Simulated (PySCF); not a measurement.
Predicted microwave data (PBE0/pcSseg-1 in PySCF (dipole) on a GFN2-xTB geometry, gas phase) for one isomer of C7H12O:

| Quantity | Value |
| --- | --- |
| Rotational constants | A = 2554, B = 1782, C = 1399 MHz |
| Dipole components | \|μa\| = 0.22 D, \|μb\| = 1.05 D, \|μc\| = 0.68 D |
| Inertial defect | -120.19 u·Å² |
| κ | -0.34 |

Question: Which candidate fits, each taken in the one conformer that was computed?
A. `[CH3:1][C@@H:2]([CH:3]=[O:4])[CH:5]1[CH2:6][CH2:7][CH2:8]1` with C1–C2–C3–O4 -130°, C1–C2–C5–C6 70°, C2–C5–C6–C7 130°, C5–C6–C7–C8 -11°, C6–C7–C8–C5 11°, C2–C5–C8–C7 -130°
B. `C[C@]12CC[C@H](CC1)O2`
C. `[CH2:1]=[CH:2][C:3]([CH3:4])([CH:5]=[CH2:6])[O:7][CH3:8]` with C1–C2–C3–C4 80°, C2–C3–C5–C6 106°, C2–C3–O7–C8 180°
D. `[CH3:1][O:2][C@:3]1([CH3:4])[CH:5]=[C:6]([CH3:7])[CH2:8]1` with C1–O2–C3–C4 70°

Answer: C. It is C=CC(C)(C=C)OC, an asymmetric top, point group C1. The candidates at the same level (rigid rotor, commonest isotopes):

```json
{"SMILES": "C[C@]12CC[C@H](CC1)O2", "A (MHz)": "3212", "B (MHz)": "2282", "C (MHz)": "1906", "μa (D)": "0.36", "μb (D)": "0.00", "μc (D)": "1.43", "Δ (u·Å²)": "-113.73", "point group": "Cs", "rotor": "asymmetric top"}
{"SMILES": "C[C@@H](C=O)C1CCC1", "A (MHz)": "3229", "B (MHz)": "1471", "C (MHz)": "1092", "μa (D)": "1.78", "μb (D)": "2.13", "μc (D)": "0.88", "Δ (u·Å²)": "-37.23", "point group": "C1", "rotor": "asymmetric top"}
{"SMILES": "C=CC(C)(C=C)OC", "A (MHz)": "2554", "B (MHz)": "1782", "C (MHz)": "1399", "μa (D)": "0.22", "μb (D)": "1.05", "μc (D)": "0.68", "Δ (u·Å²)": "-120.19", "point group": "C1", "rotor": "asymmetric top"}
{"SMILES": "CO[C@]1(C)C=C(C)C1", "A (MHz)": "3914", "B (MHz)": "1350", "C (MHz)": "1233", "μa (D)": "0.55", "μb (D)": "0.12", "μc (D)": "1.09", "Δ (u·Å²)": "-93.51", "point group": "C1", "rotor": "near-prolate asymmetric top"}
```

`C[C@@H](C=O)C1CCC1` has A 26 % too high; `C[C@]12CC[C@H](CC1)O2` has C 36 % too high; `CO[C@]1(C)C=C(C)C1` has A 53 % too high. No structure here is proved a minimum.

Timing: 4 timed runs behind this (PBE0/pcSseg-1 NMR shielding; inputs of 20 atoms) took 29 s to 1.7 min of wall time each, on one thread of Arm Neoverse V2 or Intel Xeon at 2.5 GHz (where recorded). Some hosts were shared with other jobs.
